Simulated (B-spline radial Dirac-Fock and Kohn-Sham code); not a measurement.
## Scattering functions of Ac⁷⁵⁺

System: Ac⁷⁵⁺, [Ne] 3s2 3p2.

The run's input, task.json:

```json
{"items": [{
  "Z": 89,
  "q": 75,
  "cfg": [[1, 0, 2], [2, 0, 2], [2, 1, 6], [3, 0, 2], [3, 1, 2]],
  "A": 227,
  "rrms": 5.6697,
  "do": ["scatter"],
  "s": [0.0, 0.05, 0.1, 0.15, 0.2, 0.25, 0.3, 0.35, 0.4, 0.45, 0.5, 0.6, 0.7, 0.8, 0.9, 1.0, 1.1, 1.2, 1.4, 1.6, 1.8, 2.0, 2.5, 3.0, 3.5, 4.0, 5.0, 6.0],
  "pz": [0, 0.1, 0.2, 0.3, 0.4, 0.5, 0.6, 0.8, 1.0, 1.2, 1.4, 1.6, 1.8, 2.0, 2.5, 3.0, 4.0, 5.0, 7.0, 10.0, 15.0, 20.0, 30.0, 40.0, 60.0, 100.0],
  "hv_scatter": [5000, 10000, 20000, 30000, 50000, 100000, 200000, 500000]
}]}
```

Run with: `python xray_run.py task.json out`

Method: Dirac-Fock orbitals of the configuration average with a finite nucleus. Computed with an atomic code on a B-spline grid. f₀ is the Fourier transform of the spherical electron density, S the Waller-Hartree incoherent function, and s = sin θ/λ. The electron scattering factor follows from the Mott-Bethe formula f_e = 0.023934 Å⁻¹·(Z − f₀)/s².

```
s (Å⁻¹)      f₀      S  f_e (Å)
      0  14.000  0.000        –
   0.05  13.998  0.003  718.042
    0.1  13.991  0.012  179.527
   0.15  13.979  0.028   79.802
    0.2  13.963  0.050   44.898
   0.25  13.942  0.077   28.743
    0.3  13.917  0.111   19.967
   0.35  13.887  0.150   14.676
    0.4  13.853  0.196   11.241
   0.45  13.814  0.246    8.886
    0.5  13.771  0.303    7.202
    0.6  13.673  0.431    5.008
    0.7  13.559  0.578    3.685
    0.8  13.429  0.743    2.826
    0.9  13.285  0.924    2.237
      1  13.127  1.118    1.816
    1.1  12.958  1.324    1.504
    1.2  12.777  1.539    1.267
    1.4  12.387  1.990    0.936
    1.6  11.967  2.456    0.720
    1.8  11.527  2.922    0.572
      2  11.076  3.378    0.466
    2.5   9.952  4.428    0.303
      3   8.909  5.320    0.213
    3.5   8.000  6.068    0.158
      4   7.235  6.714    0.122
      5   6.053  7.823    0.079
      6   5.145  8.779    0.056
```

f₀ starts at the number of electrons, 14, and has fallen to half at s ≈ 4.20 Å⁻¹. The sum of ⟨r²⟩ over the electrons is 0.1261 bohr². For an ion f_e diverges as s goes to zero, because of the net charge.
